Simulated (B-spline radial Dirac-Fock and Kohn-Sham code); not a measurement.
**Form factor and incoherent scattering function of Mt⁶⁴⁺**

System: meitnerium as Mt⁶⁴⁺ in the configuration [Kr] 4d9 (predicted ground configuration).

The computed values come from a B-spline atomic structure program: relativistic Hartree-Fock (Dirac-Fock) wave functions, averaged over the configuration. f₀ is the Fourier transform of the spherical electron density, S the Waller-Hartree incoherent function, and s = sin θ/λ.

| s (Å⁻¹) | f₀ | S |
| --- | --- | --- |
| 0 | 45.000 | 0.000 |
| 0.05 | 44.973 | 0.023 |
| 0.1 | 44.893 | 0.090 |
| 0.15 | 44.761 | 0.201 |
| 0.2 | 44.576 | 0.356 |
| 0.25 | 44.340 | 0.552 |
| 0.3 | 44.054 | 0.789 |
| 0.35 | 43.720 | 1.063 |
| 0.4 | 43.340 | 1.372 |
| 0.45 | 42.916 | 1.715 |
| 0.5 | 42.449 | 2.087 |
| 0.6 | 41.399 | 2.911 |
| 0.7 | 40.213 | 3.818 |
| 0.8 | 38.913 | 4.787 |
| 0.9 | 37.524 | 5.793 |
| 1 | 36.071 | 6.819 |
| 1.1 | 34.578 | 7.848 |
| 1.2 | 33.068 | 8.868 |
| 1.4 | 30.083 | 10.847 |
| 1.6 | 27.258 | 12.724 |
| 1.8 | 24.693 | 14.497 |
| 2 | 22.444 | 16.176 |
| 2.5 | 18.217 | 20.014 |
| 3 | 15.528 | 23.290 |
| 3.5 | 13.633 | 25.942 |
| 4 | 12.026 | 28.056 |
| 5 | 9.160 | 31.274 |
| 6 | 7.022 | 33.745 |

f₀ starts at the number of electrons, 45, and has fallen to half at s ≈ 1.99 Å⁻¹. The sum of ⟨r²⟩ over the electrons is 1.450 bohr².
